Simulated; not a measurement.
The geometry has D6h symmetry (within 0.05 Å) and had no frequency check at the DFT level, so a distortion to lower symmetry isn't ruled out.

Cartesian coordinates (Å):
```xyz
36

C     -3.7024    -0.6909     0.0019
C     -3.7022     0.6919     0.0017
C     -2.4804     1.4325     0.0009
C     -2.4495     2.8609     0.0006
C     -1.2519     3.5522    -0.0003
C      0.0004     2.8643    -0.0008
C      1.2529     3.5518    -0.0017
C      2.4503     2.8603    -0.0021
C      2.4808     1.4318    -0.0017
C      3.7024     0.6908    -0.0019
C      3.7022    -0.6919    -0.0014
C      2.4804    -1.4325    -0.0007
C      2.4495    -2.8610    -0.0002
C      1.2519    -3.5522     0.0004
C     -0.0004    -2.8643     0.0007
C     -1.2529    -3.5518     0.0014
C     -2.4503    -2.8603     0.0017
C     -2.4808    -1.4318     0.0014
C     -1.2405    -0.7159     0.0007
C     -1.2403     0.7163     0.0004
C      0.0002     1.4322    -0.0004
C      1.2405     0.7159    -0.0008
C      1.2403    -0.7163    -0.0004
C     -0.0002    -1.4323     0.0003
H     -4.6538    -1.2455     0.0023
H     -4.6534     1.2468     0.0019
H     -3.4055     3.4075     0.0012
H     -1.2470     4.6534    -0.0003
H      1.2483     4.6530    -0.0021
H      3.4065     3.4066    -0.0029
H      4.6538     1.2455    -0.0027
H      4.6534    -1.2468    -0.0018
H      3.4055    -3.4076    -0.0002
H      1.2470    -4.6534     0.0009
H     -1.2483    -4.6530     0.0016
H     -3.4065    -3.4066     0.0021
```
Charge 0, multiplicity 1.

### Question
Estimate the dipole moment, LUMO, HOMO–LUMO gap, vertical ionisation energy (Delta-SCF) and total energy that PBE-D3(BJ)/def2-SVP returns for this input.

### Answer

| Item | Result |
|---|---|
| dipole moment | 0.00 D |
| LUMO | -2.33 eV |
| HOMO–LUMO gap | 2.85 eV |
| vertical ionisation energy (Delta-SCF) | 7.00 eV |
| total energy | -25038.84 eV |
